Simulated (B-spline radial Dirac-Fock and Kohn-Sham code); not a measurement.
## X-ray emission lines of Bk⁶²⁺

System: the Bk⁶²⁺ ion in the configuration 1s2 2s2 2p6 3s2 3p6 3d10 4s2 4p5.

Input of the calculation (task.json; shells as n, l, electrons):

```json
{"items": [{
  "Z": 97,
  "q": 62,
  "cfg": [[1, 0, 2], [2, 0, 2], [2, 1, 6], [3, 0, 2], [3, 1, 6], [3, 2, 10], [4, 0, 2], [4, 1, 5]],
  "A": 247,
  "rrms": 5.8153,
  "do": ["binding"]
}]}
```

Launch: `python xray_run.py task.json out`

The computed values come from an atomic code on a B-spline grid: Dirac-Fock energy differences between relaxed states, corrected for Breit and QED terms. A line energy is the difference of two single-hole energies; the list is a selection of electric-dipole transitions between resolved j subshells. Electron correlation is not included.

```
 line  energy (eV)  wavelength (Å)
  Kβ3     125595.5        0.098717
  Kα2     107202.3         0.11565
  Lγ5      23290.7         0.53233
  Lβ1      20189.3         0.61411
  Lβ4      19278.3         0.64313
   Lη      18003.5         0.68867
M2-N1       4897.6          2.5315
```
